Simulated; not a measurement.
Polarisability of the radium ion Ra+, [Rn] 7s1, at imaginary frequency. Method: non-relativistic Kohn-Sham, PBE, spin-unpolarised, spherical densities, point nucleus; relativity is left out, which matters for an element this heavy; computed with a radial shooting solver on a logarithmic mesh with Libxc functionals. Response by self-consistent Sternheimer equations with the Hartree and adiabatic LDA kernel.

w (hartree),alpha1(iw) (bohr^3)
0.00266,160.0
0.0143,156.1
0.0360,137.7
0.0697,101.2
0.118,63.72
0.186,38.97
0.280,25.22
0.413,17.29
0.605,11.92
0.892,7.803
1.35,4.695
2.12,2.570
3.59,1.237
6.94,0.4602
17.5,0.1068

Static values: alpha1 = 160.1 bohr^3 (23.73 angstrom^3; uncoupled 231.3). C6 = 1966, triple-dipole C9 = 216500 atomic units. One-pole (London) frequency 4 C6 / (3 alpha1^2) = 0.102 hartree, against 0.256 for minus the highest occupied eigenvalue.

Run time: the calculation behind this took 0.89 s of wall time on one thread (processor not recorded).
